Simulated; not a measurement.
The program was given this input:
Input:
```yaml
crystal:
  periodic: [false, false, false]
  atoms:
    - {symbol: O, position_ang: [-1.64907801, -0.03336150, -0.05941692]}
    - {symbol: C, position_ang: [-0.52949391, 0.41701461, 0.12119998]}
    - {symbol: S, position_ang: [1.02309922, -0.13969972, -0.01574153]}
basis:
  gaussian:
    orbitals: def2-TZVP
total_charge: -1
magnetization: {spin_polarized: true, initial_magnetization: 1}
correlation: {method: bccd}
```

Question: Predict the coupled-cluster correlation energy (without the perturbative part) from the program with BCCD/def2-TZVP.

Answer: -0.5506 Eh

Question: What SCF-reference <S^2> does BCCD/def2-TZVP give?

Answer: 0.771

Question: What total energy does BCCD/def2-TZVP give?

Answer: -510.868716 Ha

Question: What MP2 correlation energy does BCCD/def2-TZVP give?

Answer: -0.5390 Eh

Question: What number of basis functions does BCCD/def2-TZVP give?

Answer: 99

A gas-phase anion may not be bound at this level; its values then depend on the basis.
